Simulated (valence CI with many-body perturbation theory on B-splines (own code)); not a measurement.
# Og XIV: E2, M1 decay

Method: configuration interaction combined with many-body perturbation theory (CI+MBPT): five valence electrons over a frozen Dirac-Fock core [Rn] 5f14, radial functions for each j: 7 s, 7 p, 8 d, 6 f, 4 g, 1 h, with the one-electron correlation potential Σ1, the two-electron term Σ2, the three-electron term Σ3, Breit, model QED; selected CI, second order for the rest, scaled by the run's own slope (own B-spline code, finite nucleus).

No measured spectrum was set against this ion. As an estimate, terms of the open shell hold to 2 to 4 % of their energy, and close levels can change places. Among the levels kept, up to 1300 cm⁻¹ of a level comes from second order outside the variational space, and about a tenth of that is noise between levels of different J, which matters for small intervals. Excitations out of the core, of the other parity, are not computed and may begin above about 49.9 eV (a cautious bound); beyond it only levels of the ground parity were kept, without lifetimes. The start configuration was taken from a lighter ion of the sequence.

Lines 1 to 50 of 120 in falling wavelength, among levels below 402680 cm⁻¹, chosen from the decays that carry over 1 % of a level's rate. Wavelengths and rates use the calculated energies, so an error of 3000 cm⁻¹ moves a line at 2419 nm by 73 % and its rate by three times that or more. Electric multipoles are in the length gauge, E1 and E2 with the static RPA response of the core. Weak lines are less certain than strong ones. Lines between different terms over intervals too small for the method are left out, as are lines whose strength nearly cancels. Branching is blank where the lifetime is uncertain.

Levels are named by their leading jj configuration (3d3/2^4 stands for four electrons in 3d with j = 3/2), which in mixed levels can hold well under half, so a name can repeat and another be missing. Letters in brackets count levels of one name in rising energy.

```tsv
λ vac (nm)	Upper	Lower	Type	A (s⁻¹)	Branch %
2419	(6d3/2^3 6d5/2^2) J=11/2	(6d3/2^3 6d5/2^2) J=7/2 [a]	E2	3.89e-07	
2388	(6d3/2^3 6d5/2^2) J=9/2	(6d3/2^3 6d5/2^2) J=11/2	M1	6.23e-01	3.2
1570	(6d3/2^3 6d5/2^2) J=7/2 [b]	(6d3/2^3 6d5/2^2) J=5/2 [b]	M1	1.63e+00	1.4
1202	(6d3/2^3 6d5/2^2) J=9/2	(6d3/2^3 6d5/2^2) J=7/2 [a]	M1	5.86e+00	30.1
1071	(6d3/2^3 6d5/2^2) J=5/2 [b]	(6d3/2^3 6d5/2^2) J=3/2 [a]	M1	6.49e+00	2.1
826.4	(6d3/2^3 6d5/2^2) J=1/2	(6d3/2^3 6d5/2^2) J=3/2 [a]	M1	4.11e+01	87.1
581.3	(6d3/2^3 6d5/2^2) J=7/2 [b]	(6d3/2^3 6d5/2^2) J=7/2 [a]	M1	9.67e+00	8.0
535.6	(6d3/2^2 6d5/2^3) J=1/2 [b]	(6d3/2^2 6d5/2^3) J=3/2 [a]	M1	7.44e+01	1.0
485.7	(6d3/2^2 6d5/2^3) J=9/2 [c]	(6d3/2^2 6d5/2^3) J=9/2 [b]	M1	5.42e+01	1.9
477.1	(6d3/2^3 6d5/2^2) J=3/2 [b]	(6d3/2^3 6d5/2^2) J=1/2	M1	9.40e+00	1.0
421.5	(6d3/2^3 6d5/2^2) J=3/2 [b]	(6d3/2^3 6d5/2^2) J=5/2 [b]	M1	2.80e+01	3.0
397.7	(6d3/2^3 6d5/2^2) J=5/2 [b]	(6d3/2^3 6d5/2^2) J=5/2 [a]	M1	1.29e+02	41.4
393.5	(6d3/2^2 6d5/2^3) J=3/2 [c]	(6d3/2^2 6d5/2^3) J=1/2 [b]	M1	4.15e+01	1.2
309.5	(6d3/2^2 6d5/2^3) J=3/2 [c]	(6d3/2^2 6d5/2^3) J=5/2 [c]	M1	1.01e+02	2.9
302.5	(6d3/2^3 6d5/2^2) J=3/2 [b]	(6d3/2^3 6d5/2^2) J=3/2 [a]	M1	7.03e+01	7.6
283.5	(6d3/2^2 6d5/2^3) J=1/2 [a]	(6d3/2^3 6d5/2^2) J=3/2 [b]	M1	3.46e+02	4.0
255.5	(6d3/2^2 6d5/2^3) J=3/2 [a]	(6d3/2^3 6d5/2^2) J=3/2 [b]	M1	2.00e+02	1.5
251.5	(6d3/2^2 6d5/2^3) J=5/2 [b]	(6d3/2^3 6d5/2^2) J=3/2 [b]	M1	2.38e+02	3.4
208.2	(6d3/2^2 6d5/2^3) J=5/2 [d]	(6d3/2^2 6d5/2^3) J=5/2 [b]	M1	2.41e+02	3.7
204.6	(6d3/2^3 6d5/2^2) J=3/2 [b]	(6d3/2^3 6d5/2^2) J=5/2 [a]	M1	6.02e+01	6.5
197.6	(6d3/2^2 6d5/2^3) J=9/2 [a]	(6d3/2^3 6d5/2^2) J=7/2 [b]	M1	6.58e+02	13.9
196.4	(6d3/2^2 6d5/2^3) J=5/2 [c]	(6d3/2^3 6d5/2^2) J=3/2 [b]	M1	1.50e+03	16.7
190.6	(6d3/2^2 6d5/2^3) J=5/2 [a]	(6d3/2^3 6d5/2^2) J=3/2 [a]	M1	2.30e+02	1.8
189.2	(6d3/2^2 6d5/2^3) J=7/2 [a]	(6d3/2^3 6d5/2^2) J=5/2 [b]	M1	1.13e+03	16.0
185.3	(6d3/2^2 6d5/2^3) J=5/2 [a]	(6d3/2^3 6d5/2^2) J=7/2 [a]	M1	7.96e+02	6.1
184.1	(6d3/2^3 6d5/2^2) J=5/2 [a]	(6d3/2^4 6d5/2) J=5/2	M1	5.60e+03	100.0
180.6	(6d3/2^2 6d5/2^3) J=7/2 [a]	(6d3/2^3 6d5/2^2) J=9/2	M1	1.54e+03	21.8
177.8	(6d3/2^2 6d5/2^3) J=1/2 [a]	(6d3/2^3 6d5/2^2) J=1/2	M1	2.66e+03	30.7
175.1	(6d3/2^2 6d5/2^3) J=5/2 [b]	(6d3/2^3 6d5/2^2) J=7/2 [b]	M1	7.62e+02	11.0
173.0	(6d3/2^2 6d5/2^3) J=1/2 [b]	(6d3/2^3 6d5/2^2) J=3/2 [b]	M1	1.43e+02	2.0
170.9	(6d3/2^2 6d5/2^3) J=11/2	(6d3/2^3 6d5/2^2) J=9/2	M1	7.16e+02	14.9
170.5	(6d3/2^2 6d5/2^3) J=5/2 [d]	(6d3/2^2 6d5/2^3) J=7/2 [a]	M1	5.19e+02	7.9
169.2	(6d3/2 6d5/2^4) J=7/2 [a]	(6d3/2^2 6d5/2^3) J=5/2 [c]	M1	1.10e+03	7.5
168.1	(6d3/2^2 6d5/2^3) J=9/2 [a]	(6d3/2^3 6d5/2^2) J=9/2	M1	5.00e+01	1.1
166.4	(6d3/2^2 6d5/2^3) J=3/2 [a]	(6d3/2^3 6d5/2^2) J=1/2	M1	5.32e+02	4.1
164.0	(6d3/2 6d5/2^4) J=3/2 [a]	(6d3/2^2 6d5/2^3) J=5/2 [c]	M1	1.21e+03	6.8
163.5	(6d3/2 6d5/2^4) J=5/2 [a]	(6d3/2^2 6d5/2^3) J=3/2 [a]	M1	1.41e+03	6.7
163.2	(6d3/2 6d5/2^4) J=7/2 [a]	(6d3/2^2 6d5/2^3) J=9/2 [b]	M1	9.97e+02	6.8
159.5	(6d3/2^2 6d5/2^3) J=11/2	(6d3/2^3 6d5/2^2) J=11/2	M1	4.09e+03	85.0
159.1	(6d3/2^2 6d5/2^3) J=3/2 [a]	(6d3/2^3 6d5/2^2) J=5/2 [b]	M1	2.31e+03	17.8
157.5	(6d3/2^2 6d5/2^3) J=5/2 [b]	(6d3/2^3 6d5/2^2) J=5/2 [b]	M1	2.59e+03	37.4
157.0	(6d3/2^2 6d5/2^3) J=9/2 [a]	(6d3/2^3 6d5/2^2) J=11/2	M1	1.56e+03	32.9
157.0	(6d3/2^2 6d5/2^3) J=7/2 [a]	(6d3/2^3 6d5/2^2) J=7/2 [a]	M1	2.55e+03	36.2
151.3	(6d3/2^2 6d5/2^3) J=9/2 [b]	(6d3/2^3 6d5/2^2) J=7/2 [b]	M1	7.29e+02	8.1
150.3	(6d3/2^2 6d5/2^3) J=7/2 [b]	(6d3/2^3 6d5/2^2) J=7/2 [b]	M1	6.78e+02	26.7
147.5	(6d3/2^2 6d5/2^3) J=9/2 [a]	(6d3/2^3 6d5/2^2) J=7/2 [a]	M1	2.43e+03	51.3
146.5	(6d3/2^2 6d5/2^3) J=5/2 [c]	(6d3/2^3 6d5/2^2) J=7/2 [b]	M1	2.36e+03	26.4
146.5	(6d3/2^2 6d5/2^3) J=5/2 [a]	(6d3/2^3 6d5/2^2) J=5/2 [a]	M1	1.19e+04	91.6
146.3	(6d3/2^2 6d5/2^3) J=1/2 [a]	(6d3/2^3 6d5/2^2) J=3/2 [a]	M1	5.64e+03	65.1
146.2	(6d3/2^2 6d5/2^3) J=5/2 [d]	(6d3/2^2 6d5/2^3) J=5/2 [a]	M1	2.84e+02	4.3
```

Cost: the calculation behind this needed 25 min of wall time on one thread of Intel Xeon at 2.3 GHz. The host was shared with other jobs.
